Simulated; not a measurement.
Correlation energies from several functionals, in hartree. Species: Ir15+ [Kr] 4d10 4f14 5s2; Be+ [He] 2s1; Ar3+ [Ne] 3s2 3p3; Kr [Kr]. All-electron calculation, non-relativistic Kohn-Sham, exchange-only PBE, spin-polarised, spherical densities, point nucleus. Program: a radial shooting solver on a logarithmic mesh with Libxc functionals. Every spin shell is full or empty, so the densities are truly spherical. Functionals are evaluated on that one density, not self-consistently.

| functional | Ir15+ | Be+ | Ar3+ | Kr |
|---|---|---|---|---|
| PW92 | -6.9999 | -0.17263 | -1.2295 | -3.2665 |
| VWN5 | -7.0281 | -0.17346 | -1.2359 | -3.2811 |
| Wigner | -3.4151 | -0.10851 | -0.71108 | -1.9075 |
| PW91 | -4.2921 | -0.061709 | -0.62535 | -1.9086 |
| OP (B88) | -3.4736 | -0.068455 | -0.59315 | -1.6873 |
| TPSS | -3.9668 | -0.051879 | -0.56990 | -1.7647 |
| revTPSS | -3.9921 | -0.054786 | -0.58330 | -1.7920 |
| Tao-Mo | -3.8822 | -0.036916 | -0.51776 | -1.6824 |

Run times: 4 timed runs behind this took 0.06 to 0.21 s of wall time each, on one thread (processor not recorded).
